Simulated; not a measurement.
Reactions of C2H10GeOSi (`C[O][GeH]([CH3])[SiH3]`).

Program: an electronic-structure code. Geometries: PBE0-D4/def2-TZVP. ΔE: electronic, gas phase. CBS: MP2 limit from def2 TZ/QZ plus the TZ coupled-cluster correction, frozen cores. This one scheme is used for every species, atoms too. No spin–orbit coupling; open shells (•) take unrestricted orbitals. Spin–orbit coupling would lower the free atoms: a little for C, O, Si; clearly for Ge. def2 core potentials past Kr. For Ge, Sn outer-core shells are correlated without core-valence functions, so the limit isn't a true one: a few kJ/mol of doubt a bond, and 10 to 20 or more in all where bonds break to atoms. Scalar relativity is left out up to krypton. Each species was taken in one conformer, which may not be the lowest.

(1) Order these by ΔE at CCSD(T)/CBS, lowest first. (Best estimate.)
A. `C[O][GeH]([CH3])[SiH3]` → `C[SiH3]` + `C[O][GeH]`
B. `C[O][GeH]([CH3])[SiH3]` + CH₄ → `[CH3][GeH]([CH3])[SiH3]` + CH₃OH
C. `C[O][GeH]([CH3])[SiH3]` + `CC(C)(C)N` → `C[O][GeH]([CH3])[NH]C(C)(C)C` + SiH₄
D. `C[O][GeH]([CH3])[SiH3]` + HCl → `[CH3][GeH]([SiH3])[Cl]` + CH₃OH
E. `C[O][GeH]([CH3])[SiH3]` → 2 C• + Ge• + 10 H• + O• + Si•
F. `C[O][GeH]([CH3])[SiH3]` + `[OH][Sn][OH]` → `[OH][Sn][O][SiH3]` + `C[O][GeH2][CH3]`
G. `C[O][GeH]([CH3])[SiH3]` + H₂S → `[CH3][GeH]([SiH3])[SH]` + CH₃OH
H. `C[O][GeH]([CH3])[SiH3]` → `[CH3][GeH][SiH3]`• + `C[O]`•

Largest T1 diagnostic: 0.019, for `C[O]`•.

Results:

(1) F (-93.0 kJ/mol), D (-52.0 kJ/mol), G (-23.1 kJ/mol), C (-11.7 kJ/mol), B (+46.3 kJ/mol), A (+107.2 kJ/mol), H (+396.8 kJ/mol), E (+5109.5 kJ/mol).

Wall-clock times of runs on species here (2 to 26 atoms): PBE0-D4/def2-TZVP relaxation (18 runs), 0.6 to 35 s each on 2 to 6 threads, plus one NVIDIA H100 GPU for 3 of the runs; PBE0-D4/def2-TZVP vibrational analysis (15 runs), 1.5 s to 5.1 min each on 2 to 4 threads, plus one NVIDIA H100 GPU for one of the runs. They ran on various AMD EPYC, Arm Neoverse and Intel Xeon processors (where recorded). Some hosts and some GPUs were shared, so the times are rough. The program was a development build.
